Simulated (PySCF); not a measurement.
Constitutional and geometric isomers with formula CH3B3. Gas-phase values, no solvent. One relaxed conformer stands for each flexible species; it need not be the lowest. Strings in code marks are SMILES.

The dipole moment from two functionals at the same geometries (PBE0-D3(BJ)/def2-TZVP), both in PySCF: PBE-D3(BJ)/def2-TZVP and ωB97X-D3(BJ)/def2-TZVP. 

| species | PBE-D3(BJ)/def2-TZVP (D) |
|---|---|
| `B1B2BC12` | 1.68 |
| `B1B2CB12` | 1.74 |
| `CB1B=B1` | 1.83 |

Task: What does ωB97X-D3(BJ)/def2-TZVP give for each?

Result: 
- `B1B2BC12`: 1.58
- `B1B2CB12`: 1.85
- `CB1B=B1`: 1.48
Over these rows, drawn at random from the members with no instability flagged (it was tested for open shells, ions and some series alone), PBE minus ωB97X-D3(BJ): mean +0.12 D, from -0.11 D to +0.35 D.
